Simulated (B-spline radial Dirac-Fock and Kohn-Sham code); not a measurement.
**Magnetic form factor of the 5f shell of Lr¹⁷⁺**

System: the Lr¹⁷⁺ ion, configuration [Xe] 4f14 5d10 5f6 6s2.

Level of theory: Dirac-Fock orbitals of the configuration average with a finite nucleus; a radial B-spline solver. ⟨j_K⟩ is the integral of the 5f radial density with the spherical Bessel function j_K(4πsr), s = sin θ/λ.

```
s (Å⁻¹)     ⟨j0⟩     ⟨j2⟩    ⟨j4⟩    ⟨j6⟩
      0   1.0000   0.0000  0.0000  0.0000
   0.05   0.9873   0.0051  0.0000  0.0000
    0.1   0.9500   0.0198  0.0001  0.0000
   0.15   0.8906   0.0428  0.0007  0.0000
    0.2   0.8130   0.0718  0.0021  0.0000
   0.25   0.7222   0.1043  0.0049  0.0001
    0.3   0.6233   0.1373  0.0094  0.0004
   0.35   0.5217   0.1683  0.0159  0.0009
    0.4   0.4223   0.1949  0.0245  0.0018
   0.45   0.3290   0.2156  0.0349  0.0032
    0.5   0.2449   0.2292  0.0469  0.0054
    0.6   0.1116   0.2345  0.0728  0.0121
    0.7   0.0270   0.2144  0.0972  0.0221
    0.8  -0.0153   0.1776  0.1154  0.0347
    0.9  -0.0269   0.1339  0.1247  0.0482
      1  -0.0202   0.0916  0.1248  0.0608
    1.1  -0.0051   0.0555  0.1169  0.0710
    1.2   0.0115   0.0282  0.1033  0.0776
    1.4   0.0355  -0.0011  0.0691  0.0794
    1.6   0.0426  -0.0061  0.0374  0.0692
```

Radial moments of the shell: ⟨r²⟩ = 0.6949, ⟨r⁴⟩ = 0.7291, ⟨r⁶⟩ = 1.065 in powers of bohr.

Values without a named source are computed, but for edge energies of neutral atoms, which are taken from tables.
